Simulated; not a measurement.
# Telling isomers of Al2ClH2OSi apart by their spectra

These gas-phase data were calculated for one isomer of Al2ClH2OSi at PBE0-D3(BJ)/def2-SVP (harmonic, unscaled wavenumbers; equilibrium rotational constants with average atomic masses):

- rotational constants: 4.243, 1.134, 0.895 GHz
- all wavenumbers above 1500 cm⁻¹: 2249, 1976

Candidates:

(1) `[SiH2][Al]1[O][Al]1[Cl]`, a doublet
(2) `[Cl][Al]1[O][AlH][SiH]1`, a doublet

Question: Which structure fits?

Answer: Candidate (2). The band at 1976 cm⁻¹ lies where the Al–H stretch is expected; (1) has no mode between 1700 and 2050 cm⁻¹.

The same quantities for all candidates:

```tsv
	rotational constants (GHz)	wavenumbers above 1500 cm⁻¹	E above the lowest, PBE0-D3(BJ)/def2-SVP (kcal/mol)
(1)	19.74, 0.5904, 0.574	2237, 2210	29.5
(2)	4.243, 1.134, 0.895	2249, 1976	0.0
```

Harmonic stretches to hydrogen usually lie a few per cent above observed fundamentals. Each candidate is one conformer. Open shells are spin-unrestricted. Programs: an electronic-structure code.

Run times: 4 timed runs behind this (inputs of 7 atoms) needed 43 s to 2.2 min of wall time each, on 2 threads of Intel Xeon Platinum 8259CL (Skylake/Cascade Lake). The hosts were shared with other jobs. The program was a development build.
